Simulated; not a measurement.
Reactions of C2H4BN (`BC#CN`).

Isolated molecules relaxed with PBE0-D4/def2-TZVP; ΔE leaves out vibrations. CCSD(T)/CBS is the MP2 limit (def2-TZVPP, def2-QZVPP) plus CCSD(T) − MP2 in def2-TZVPP, frozen cores. This one scheme is used for every species, atoms too. No spin–orbit coupling; open shells (•) take unrestricted orbitals. Spin–orbit coupling would lower the free atoms: a little for B, C. Bonds to As, Se are less sure, by a few kJ/mol each and by 10 to 20 or more in all where they break to atoms, as the def2 sets lack core-valence functions. Scalar relativity is left out up to krypton. One conformer a species, not always the lowest.

```json
{"reaction": "`BC#CN` + H–F → `BC#CF` + NH₃", "CCSD/CBS(def2) (eV)": "1.11"}
{"reaction": "`BC#CN` + `[CH3][Al]([CH3])[NH2]` → `B[NH][Al]([CH3])[CH3]` + `C#CN`", "CCSD/CBS(def2) (eV)": "-0.51"}
{"reaction": "`BC#CN` + H₂ → `BC#C` + NH₃", "CCSD/CBS(def2) (eV)": "-0.59"}
{"reaction": "`BC#CN` + H₂Se → `NC#C[SeH]` + BH₃", "CCSD/CBS(def2) (eV)": "1.31"}
{"reaction": "`BC#CN` + `C1O[AsH][SiH2]1` → `BC1O[AsH][SiH2]1` + `C#CN`", "CCSD/CBS(def2) (eV)": "0.65"}
{"reaction": "`BC#CN` + `OCS` → `BSCO` + `C#CN`", "CCSD/CBS(def2) (eV)": "-0.29"}
{"reaction": "`BC#CN` → `BN=C=C`", "CCSD/CBS(def2) (eV)": "-0.98"}
{"reaction": "`BC#CN` + CH₃OH → `COC#CN` + BH₃", "CCSD/CBS(def2) (eV)": "1.93"}
{"reaction": "`BC#CN` + `[OH][Al]([OH])[F]` → `B[O][Al]([OH])[F]` + `C#CN`", "CCSD/CBS(def2) (eV)": "-0.60"}
{"reaction": "`BC#CN` → B• + 2 C• + 4 H• + N•", "CCSD/CBS(def2) (eV)": "32.36"}
```

(1) Give the CCSD(T)/CBS values in the same order. (Estimate.)

Largest T1 diagnostic: 0.017, for `BN=C=C`.

Results:

(1) The calculation gave: 1.12, -0.50, -0.55, 1.32, 0.62, -0.31, -1.01, 1.95, -0.56, 32.97 eV.

Wall times of runs on species here (2 to 14 atoms): PBE0-D4/def2-TZVPP single point (21 runs), 0.05 to 4.4 s each; PBE0-D4/def2-TZVP relaxation (21 runs), 0.15 s to 1.8 min each; MP2/def2-QZVPP single point (14 runs), 7.5 s to 19 min each; PBE0-D4/def2-TZVP vibrational analysis (17 runs), 0.15 s to 2.5 min each. They ran on 2 to 4 threads of various AMD EPYC, Arm Neoverse and Intel Xeon processors (where recorded). Some hosts were shared, so the times are rough. The program was a development build.
